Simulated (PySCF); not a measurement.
H₂BeSe (SMILES [BeH][SeH]), singlet, geometry from GFN2-xTB (such geometries of metal compounds can be far from the true shape).

Here is a job for PySCF.
```python
from pyscf import gto, scf, dft

mol = gto.Mole()
mol.atom = '''
    Be   -0.662895   -0.790285   -1.384646
    H    -1.372930   -0.886222   -2.429488
    Se    0.089312    0.136442    0.204053
    H     0.987885   -0.591656    1.030274
'''
mol.basis = 'def2-sv(p)'
mol.charge = 0
mol.spin = 0
mol.verbose = 4
mol.max_memory = 1800
mol.build()

mf = dft.RKS(mol)
mf.xc = 'camb3lyp'
mf = mf.density_fit(auxbasis='def2-universal-jkfit')
mf.kernel()
```

### Question
What does this run give for the Mulliken (on the basis functions themselves) charges in atom order, total energy, number of basis functions, nuclear repulsion energy?

### Answer

```yaml
Mulliken (on the basis functions themselves) charges in atom order: Be1 0.12, H2 0.05, Se3 -0.32, H4 0.15
total_energy: -2417.2953 Eh
number_of_basis_functions: 45
nuclear_repulsion_energy: 57.0506 Eh
```
